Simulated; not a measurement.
Isoelectronic series with 11 electrons, all held in the configuration [Ne] 3s1, which need not be the ground one along the series. Calculated with a radial shooting solver on a logarithmic mesh with Libxc functionals: scalar-relativistic Kohn-Sham, PBE, spin-polarised, spherical densities, point nucleus; open shells are filled with parallel spins first (spin-orbit coupling, left out, can overturn this in heavy ions). Total energies (hartree) and mean radii <r> (bohr) (* marks an orbital that is empty in some or all of the ions):

\begin{tabular}{lrrrrrr}
ion & E (hartree) & 3s down* & 3s up & 2p down & 2p up & 2s down \\ \hline
Rn75+ & -15879.5539 & 0.1499 & 0.1501 & 0.05698 & 0.05700 & 0.06238 \\
Ac78+ & -17182.1980 & 0.1431 & 0.1432 & 0.05466 & 0.05467 & 0.05938 \\
U81+ & -18557.7274 & 0.1366 & 0.1367 & 0.05249 & 0.05250 & 0.05655 \\
Am84+ & -20010.9927 & 0.1305 & 0.1306 & 0.05045 & 0.05046 & 0.05386 \\
Cf87+ & -21547.6781 & 0.1247 & 0.1248 & 0.04854 & 0.04855 & 0.05129 \\
Md90+ & -23174.5217 & 0.1191 & 0.1192 & 0.04673 & 0.04674 & 0.04882 \\
Rf93+ & -24899.6203 & 0.1138 & 0.1139 & 0.04503 & 0.04504 & 0.04645 \\
Bh96+ & -26732.8606 & 0.1088 & 0.1088 & 0.04341 & 0.04342 & 0.04416 \\
Ds99+ & -28686.5486 & 0.1038 & 0.1039 & 0.04188 & 0.04189 & 0.04194 \\
Lv105+ & -33022.8621 & 0.09440 & 0.09443 & 0.03905 & 0.03906 & 0.03763 \\
\end{tabular}

Run times: 10 timed runs behind this took 0.1 to 0.12 s of wall time each (median 0.11 s), on one thread (processor not recorded).
